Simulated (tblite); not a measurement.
Record of a relaxation.

C6H9S (doublet state).
Bonds: C1–C2, C2–S3, S3–C4, C4–C5, C5–C6 (triple), C6–C7. Hydrogens: H8, H9 on C1; H10, H11 on C2; H12, H13 on C4; H14, H15, H16 on C7.
Bond orders are those of one Lewis drawing.

Computed with GFN2-xTB (tblite), gas phase: L-BFGS steps from a force-field or distance-geometry start until the largest atomic force falls under 0.01 eV/Å. 12 of its 99 geometries are shown.

Step 0: E = -557.8428 eV, largest atomic force 2.987 eV/Å
```
atom  x, y, z in Å  |  force x, y, z in eV/Å
C1      2.869    0.072   -0.922   -1.042  -0.731   2.164
C2      2.050    0.845    0.128    0.887   0.579  -2.793
S3      1.446   -0.334    1.361    0.750  -0.149   1.354
C4      0.189   -1.456    0.687   -1.604   0.007  -0.864
C5     -1.018   -0.662    0.405   -2.228   1.108  -0.423
C6     -2.025   -0.001    0.163    1.906  -1.083   0.752
C7     -3.234    0.796   -0.107    0.291  -0.415   0.325
H8      3.657   -0.522   -0.391   -0.506   0.652  -0.967
H9      2.232   -0.509   -1.594    0.540   0.257  -0.070
H10     2.771    1.578    0.554   -0.895  -0.609   0.444
H11     1.204    1.393   -0.365    0.571  -0.459   0.578
H12     0.492   -1.903   -0.287    0.166   0.025   0.770
H13    -0.072   -2.248    1.460    0.685   0.984  -0.840
H14    -3.533    0.509   -1.147   -0.152   0.570   0.937
H15    -3.006    1.881    0.001   -0.111  -0.750  -0.372
H16    -4.029    0.568    0.662    0.743   0.015  -0.995
```

Step 9: E = -558.6045 eV, largest atomic force 0.555 eV/Å
```
atom  x, y, z in Å  |  force x, y, z in eV/Å
C1      2.771   -0.043   -0.830    0.031   0.002  -0.243
C2      2.064    0.823    0.056    0.044  -0.088   0.130
S3      1.435   -0.332    1.473   -0.157   0.043   0.024
C4      0.157   -1.387    0.662    0.051   0.055   0.155
C5     -1.055   -0.669    0.388   -0.367   0.398  -0.120
C6     -2.021    0.024    0.199    0.247  -0.249  -0.093
C7     -3.218    0.786   -0.096    0.127  -0.010  -0.041
H8      3.709   -0.459   -0.513    0.045   0.018  -0.061
H9      2.278   -0.507   -1.671    0.062   0.110   0.164
H10     2.679    1.506    0.646   -0.010  -0.127  -0.127
H11     1.204    1.338   -0.359   -0.128  -0.118   0.038
H12     0.562   -1.854   -0.234    0.140   0.094  -0.046
H13    -0.019   -2.155    1.414   -0.046  -0.129   0.069
H14    -3.574    0.560   -1.107    0.073   0.011   0.142
H15    -2.978    1.854   -0.041   -0.177  -0.180   0.070
H16    -4.000    0.524    0.620    0.064   0.171  -0.060
```

Step 18: E = -558.6506 eV, largest atomic force 0.075 eV/Å
```
atom  x, y, z in Å  |  force x, y, z in eV/Å
C1      2.772   -0.058   -0.842   -0.018  -0.003   0.001
C2      2.053    0.766    0.070   -0.022  -0.030   0.065
S3      1.393   -0.301    1.548    0.027  -0.039  -0.041
C4      0.163   -1.363    0.691   -0.009   0.009   0.010
C5     -1.044   -0.645    0.374   -0.039   0.060  -0.003
C6     -2.020    0.020    0.163    0.016   0.020   0.014
C7     -3.217    0.787   -0.105    0.017  -0.004   0.001
H8      3.752   -0.418   -0.588   -0.001   0.018  -0.011
H9      2.284   -0.496   -1.694   -0.002  -0.015   0.022
H10     2.670    1.459    0.638   -0.006   0.043  -0.052
H11     1.161    1.240   -0.331    0.004  -0.005   0.019
H12     0.638   -1.775   -0.200    0.021   0.011  -0.009
H13    -0.041   -2.167    1.400   -0.015  -0.029   0.012
H14    -3.583    0.566   -1.109   -0.002   0.036   0.051
H15    -2.998    1.854   -0.029    0.000  -0.052  -0.036
H16    -3.991    0.540    0.622    0.030  -0.018  -0.042
```

Step 27: E = -558.6556 eV, largest atomic force 0.067 eV/Å
```
atom  x, y, z in Å  |  force x, y, z in eV/Å
C1      2.763   -0.063   -0.837   -0.025   0.027  -0.032
C2      2.040    0.754    0.082    0.005   0.015   0.033
S3      1.426   -0.334    1.559    0.019   0.032  -0.045
C4      0.170   -1.359    0.695   -0.012   0.020  -0.002
C5     -1.026   -0.621    0.383   -0.053   0.039  -0.010
C6     -2.007    0.033    0.157   -0.004   0.025  -0.001
C7     -3.211    0.790   -0.111    0.003   0.005  -0.005
H8      3.760   -0.392   -0.606   -0.023   0.027   0.005
H9      2.268   -0.517   -1.675   -0.008  -0.042  -0.004
H10     2.653    1.476    0.614    0.018   0.001   0.063
H11     1.134    1.213   -0.304   -0.017  -0.063  -0.017
H12     0.640   -1.761   -0.203    0.008  -0.028  -0.010
H13    -0.051   -2.170    1.390    0.010  -0.021   0.009
H14    -3.585    0.572   -1.113    0.044  -0.010   0.029
H15    -3.002    1.859   -0.040   -0.004  -0.042   0.006
H16    -3.982    0.531    0.616    0.038   0.015  -0.019
```

Step 36: E = -558.6595 eV, largest atomic force 0.044 eV/Å
```
atom  x, y, z in Å  |  force x, y, z in eV/Å
C1      2.752   -0.051   -0.845   -0.012  -0.015  -0.001
C2      2.026    0.746    0.089   -0.013   0.013   0.016
S3      1.457   -0.366    1.558    0.014   0.021   0.008
C4      0.177   -1.355    0.694   -0.016  -0.022   0.004
C5     -1.009   -0.599    0.391   -0.023   0.008  -0.009
C6     -1.986    0.057    0.159   -0.006  -0.006   0.002
C7     -3.198    0.797   -0.117    0.009   0.006  -0.003
H8      3.761   -0.346   -0.630    0.038   0.016  -0.010
H9      2.245   -0.559   -1.644   -0.003  -0.009  -0.020
H10     2.626    1.482    0.617    0.007   0.022   0.011
H11     1.097    1.169   -0.282   -0.021   0.018  -0.014
H12     0.633   -1.761   -0.209    0.004  -0.027  -0.010
H13    -0.054   -2.167    1.384   -0.011  -0.039   0.018
H14    -3.563    0.567   -1.118    0.027   0.001   0.018
H15    -3.005    1.868   -0.049   -0.012  -0.016   0.007
H16    -3.966    0.527    0.609    0.018   0.030  -0.018
```

Step 45: E = -558.6622 eV, largest atomic force 0.039 eV/Å
```
atom  x, y, z in Å  |  force x, y, z in eV/Å
C1      2.740   -0.043   -0.846    0.000   0.026  -0.027
C2      2.006    0.743    0.090   -0.011  -0.001   0.007
S3      1.462   -0.388    1.557    0.016   0.002   0.022
C4      0.175   -1.375    0.700   -0.018  -0.010  -0.005
C5     -1.003   -0.606    0.396   -0.013  -0.001   0.006
C6     -1.967    0.074    0.174   -0.010  -0.019  -0.009
C7     -3.177    0.810   -0.119    0.005  -0.003  -0.002
H8      3.773   -0.275   -0.670    0.022   0.004   0.018
H9      2.235   -0.589   -1.621   -0.007  -0.003  -0.016
H10     2.594    1.492    0.615    0.007   0.001   0.003
H11     1.065    1.148   -0.274   -0.023  -0.004  -0.009
H12     0.627   -1.789   -0.203   -0.006  -0.010  -0.004
H13    -0.064   -2.186    1.390    0.005   0.006   0.018
H14    -3.522    0.565   -1.123   -0.009   0.021   0.006
H15    -2.999    1.884   -0.058    0.036  -0.016   0.001
H16    -3.953    0.542    0.598    0.006   0.005  -0.010
```

Step 53: E = -558.6676 eV, largest atomic force 0.068 eV/Å
```
atom  x, y, z in Å  |  force x, y, z in eV/Å
C1      2.727   -0.004   -0.865    0.025  -0.010  -0.002
C2      1.966    0.741    0.084    0.014  -0.011   0.001
S3      1.471   -0.421    1.549    0.015  -0.014  -0.015
C4      0.167   -1.416    0.724    0.016   0.018   0.007
C5     -1.005   -0.640    0.416   -0.063   0.016  -0.020
C6     -1.962    0.041    0.173    0.009   0.010  -0.006
C7     -3.139    0.826   -0.129   -0.009   0.010  -0.009
H8      3.782   -0.151   -0.714   -0.053  -0.018  -0.012
H9      2.242   -0.606   -1.613    0.013   0.034   0.016
H10     2.537    1.502    0.609   -0.046   0.016  -0.001
H11     1.006    1.113   -0.266   -0.001  -0.019   0.004
H12     0.598   -1.853   -0.178    0.034  -0.015  -0.003
H13    -0.069   -2.208    1.435    0.003  -0.011   0.023
H14    -3.488    0.608   -1.138    0.027   0.003   0.008
H15    -2.905    1.889   -0.057   -0.008  -0.019   0.004
H16    -3.936    0.589    0.576    0.023   0.011   0.006
```

Step 62: E = -558.6707 eV, largest atomic force 0.052 eV/Å
```
atom  x, y, z in Å  |  force x, y, z in eV/Å
C1      2.710    0.029   -0.878    0.031  -0.031  -0.002
C2      1.927    0.733    0.085    0.001  -0.015  -0.017
S3      1.495   -0.465    1.542   -0.014   0.025  -0.019
C4      0.166   -1.448    0.742   -0.006  -0.005  -0.006
C5     -1.001   -0.666    0.425    0.007   0.046   0.009
C6     -1.941    0.037    0.173    0.019   0.021   0.005
C7     -3.099    0.846   -0.138    0.000   0.001   0.003
H8      3.776   -0.056   -0.761   -0.041   0.010   0.030
H9      2.244   -0.618   -1.599   -0.014   0.037  -0.003
H10     2.455    1.526    0.605   -0.018  -0.015  -0.008
H11     0.944    1.050   -0.255   -0.014  -0.004   0.004
H12     0.587   -1.905   -0.155    0.009  -0.026   0.014
H13    -0.074   -2.222    1.473    0.005  -0.014  -0.011
H14    -3.441    0.637   -1.151    0.009  -0.001  -0.005
H15    -2.849    1.904   -0.061    0.022  -0.013  -0.004
H16    -3.907    0.627    0.559    0.004  -0.016   0.010
```

Step 71: E = -558.6750 eV, largest atomic force 0.039 eV/Å
```
atom  x, y, z in Å  |  force x, y, z in eV/Å
C1      2.685    0.063   -0.888   -0.029   0.000  -0.026
C2      1.862    0.725    0.071    0.011   0.008  -0.003
S3      1.503   -0.490    1.531   -0.017   0.005  -0.004
C4      0.167   -1.491    0.764    0.008  -0.012   0.004
C5     -0.984   -0.695    0.429   -0.010   0.015   0.006
C6     -1.903    0.034    0.174    0.021  -0.010  -0.005
C7     -3.041    0.867   -0.144    0.006   0.003   0.003
H8      3.749    0.006   -0.749   -0.015  -0.002   0.009
H9      2.245   -0.567   -1.639    0.014  -0.009   0.001
H10     2.346    1.545    0.593   -0.009   0.003   0.000
H11     0.864    0.988   -0.272    0.015  -0.002   0.022
H12     0.581   -1.988   -0.115    0.011   0.008  -0.015
H13    -0.083   -2.237    1.520   -0.003  -0.007   0.011
H14    -3.379    0.670   -1.161    0.003   0.003   0.008
H15    -2.765    1.918   -0.059    0.000  -0.001  -0.006
H16    -3.856    0.660    0.549   -0.007  -0.001  -0.005
```

Step 80: E = -558.6754 eV, largest atomic force 0.013 eV/Å
```
atom  x, y, z in Å  |  force x, y, z in eV/Å
C1      2.678    0.066   -0.891   -0.010   0.000   0.003
C2      1.855    0.724    0.070    0.000   0.004   0.001
S3      1.504   -0.492    1.533   -0.004  -0.002  -0.006
C4      0.169   -1.495    0.767   -0.002  -0.003  -0.003
C5     -0.981   -0.697    0.432   -0.001   0.000   0.003
C6     -1.895    0.036    0.173    0.003  -0.004  -0.003
C7     -3.033    0.870   -0.145   -0.001  -0.001  -0.001
H8      3.741    0.014   -0.750    0.000  -0.001   0.000
H9      2.245   -0.571   -1.641   -0.010   0.004   0.008
H10     2.337    1.546    0.591    0.000  -0.003  -0.005
H11     0.854    0.984   -0.265    0.007  -0.003   0.001
H12     0.583   -1.990   -0.114    0.004   0.005   0.004
H13    -0.082   -2.242    1.522    0.009   0.001  -0.002
H14    -3.371    0.672   -1.162    0.005   0.000  -0.008
H15    -2.760    1.921   -0.060    0.005   0.000   0.001
H16    -3.850    0.662    0.546   -0.003   0.002   0.005
```

Step 89: E = -558.6757 eV, largest atomic force 0.014 eV/Å
```
atom  x, y, z in Å  |  force x, y, z in eV/Å
C1      2.663    0.064   -0.891   -0.004   0.006   0.000
C2      1.847    0.727    0.073   -0.001   0.005   0.001
S3      1.500   -0.486    1.538   -0.001   0.004  -0.002
C4      0.174   -1.498    0.768    0.001   0.001   0.000
C5     -0.983   -0.706    0.438    0.012   0.004  -0.006
C6     -1.891    0.032    0.172    0.000  -0.003   0.009
C7     -3.024    0.871   -0.148    0.003  -0.004  -0.001
H8      3.726    0.005   -0.749   -0.005  -0.007  -0.010
H9      2.223   -0.569   -1.640    0.002   0.002   0.008
H10     2.335    1.549    0.590   -0.003  -0.004   0.001
H11     0.846    0.990   -0.259    0.005   0.000   0.003
H12     0.593   -1.983   -0.116   -0.005  -0.001   0.008
H13    -0.067   -2.251    1.520   -0.009   0.002  -0.008
H14    -3.359    0.677   -1.167   -0.002  -0.004  -0.005
H15    -2.747    1.921   -0.062    0.009  -0.002   0.004
H16    -3.844    0.666    0.540   -0.001  -0.001  -0.002
```

Step 98: E = -558.6760 eV, largest atomic force 0.008 eV/Å
```
atom  x, y, z in Å  |  force x, y, z in eV/Å
C1      2.650    0.065   -0.891   -0.002  -0.002  -0.003
C2      1.841    0.732    0.076    0.003  -0.004   0.004
S3      1.498   -0.483    1.542    0.004   0.003  -0.002
C4      0.178   -1.500    0.769    0.004  -0.001   0.000
C5     -0.978   -0.710    0.437    0.001  -0.004  -0.002
C6     -1.887    0.027    0.173    0.005  -0.002   0.002
C7     -3.016    0.870   -0.150    0.003  -0.001  -0.002
H8      3.713   -0.001   -0.757   -0.004   0.005   0.002
H9      2.204   -0.569   -1.635   -0.005   0.004   0.000
H10     2.331    1.552    0.591    0.003  -0.005  -0.001
H11     0.838    0.996   -0.252    0.003   0.000   0.004
H12     0.601   -1.982   -0.114   -0.001  -0.005   0.002
H13    -0.064   -2.256    1.518   -0.001   0.005   0.001
H14    -3.345    0.678   -1.171   -0.006   0.002  -0.002
H15    -2.730    1.918   -0.062   -0.007   0.003   0.000
H16    -3.840    0.670    0.533    0.000   0.002  -0.003
```

Q: Summarise the path.

A: The energy falls by 80.39 kJ/mol from step 0 to step 98; nine tenths of that is first reached at step 9. It falls at every step. The largest force goes from 2.987 to 0.008 eV/Å. Among the bonds C2–S3 changes most, from 1.810 to 1.934 Å; the atoms move by 0.299 Å rms after alignment.

Q: Follow the three bonds and two angles with the largest change from start to end.

A: 
| step | E above end (kJ/mol) | largest force (eV/Å) | C2–S3 (Å) | C1–C2 (Å) | C1–H8 (Å) | C2–S3–C4 (°) | C2–C1–H8 (°) |
| --- | --- | --- | --- | --- | --- | --- | --- |
| 0 | 80.39 | 2.987 | 1.810 | 1.540 | 1.121 | 112.4 | 108.5 |
| 4 | 16.04 | 0.480 | 1.948 | 1.426 | 1.076 | 107.7 | 115.9 |
| 9 | 6.90 | 0.555 | 1.934 | 1.426 | 1.074 | 104.2 | 119.1 |
| 13 | 3.61 | 0.306 | 1.909 | 1.432 | 1.074 | 102.6 | 120.0 |
| 17 | 2.56 | 0.171 | 1.937 | 1.425 | 1.075 | 101.1 | 120.3 |
| 21 | 2.28 | 0.104 | 1.932 | 1.426 | 1.074 | 101.0 | 120.0 |
| 26 | 2.04 | 0.115 | 1.934 | 1.427 | 1.074 | 100.2 | 120.4 |
| 30 | 1.76 | 0.093 | 1.929 | 1.428 | 1.075 | 99.5 | 120.2 |
| 34 | 1.65 | 0.051 | 1.926 | 1.428 | 1.074 | 99.3 | 120.1 |
| 38 | 1.53 | 0.042 | 1.930 | 1.427 | 1.074 | 99.1 | 120.1 |
| 43 | 1.37 | 0.044 | 1.930 | 1.428 | 1.074 | 99.3 | 120.4 |
| 47 | 1.26 | 0.059 | 1.931 | 1.426 | 1.072 | 98.8 | 120.4 |
| 51 | 0.95 | 0.087 | 1.934 | 1.427 | 1.075 | 99.2 | 120.0 |
| 55 | 0.71 | 0.047 | 1.934 | 1.426 | 1.075 | 99.6 | 120.1 |
| 60 | 0.57 | 0.050 | 1.932 | 1.427 | 1.073 | 99.5 | 120.7 |
| 64 | 0.36 | 0.085 | 1.936 | 1.426 | 1.076 | 99.5 | 120.7 |
| 68 | 0.18 | 0.054 | 1.933 | 1.426 | 1.073 | 99.4 | 120.9 |
| 72 | 0.08 | 0.022 | 1.933 | 1.426 | 1.074 | 99.4 | 120.5 |
| 77 | 0.06 | 0.012 | 1.935 | 1.426 | 1.074 | 99.2 | 120.3 |
| 81 | 0.05 | 0.015 | 1.934 | 1.426 | 1.074 | 99.2 | 120.3 |
| 85 | 0.04 | 0.014 | 1.933 | 1.426 | 1.074 | 99.2 | 120.2 |
| 89 | 0.02 | 0.014 | 1.933 | 1.426 | 1.074 | 99.1 | 120.2 |
| 94 | 0.01 | 0.010 | 1.933 | 1.426 | 1.074 | 99.0 | 120.3 |
| 98 | 0.00 | 0.008 | 1.934 | 1.426 | 1.074 | 99.0 | 120.4 |

The cost below is that of the whole relaxation. On Arm Neoverse V1, one thread, shared host with 32 logical CPUs at a one-minute load of 16, this took 0.6 s.
